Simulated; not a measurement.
The numbers below are computed, except where a source is named.
Level of theory: non-relativistic Kohn-Sham, exchange-only LDA, spin-unpolarised, spherical densities, point nucleus (a radial shooting solver on a logarithmic mesh with Libxc functionals). Response by self-consistent Sternheimer equations with the Hartree and adiabatic exchange-only LDA kernel. For heavy and open-shell atoms this level of theory can miss by tens of per cent. Estimate the static dipole polarisabilities of Rn8+ ([Xe] 4f14 5d10) and Tl3+ ([Xe] 4f14 5d10) and the C6 coefficients of the three pairs.

Answer. alpha = 1.444 and 4.968 bohr^3; C6 = 5.302 (Rn8+-Rn8+), 11.70 (Rn8+-Tl3+), 28.62 (Tl3+-Tl3+) hartree bohr^6.

Of two timed runs behind this, the shorter took 0.65 s of wall time and the longer 0.69 s, on one thread (processor not recorded).
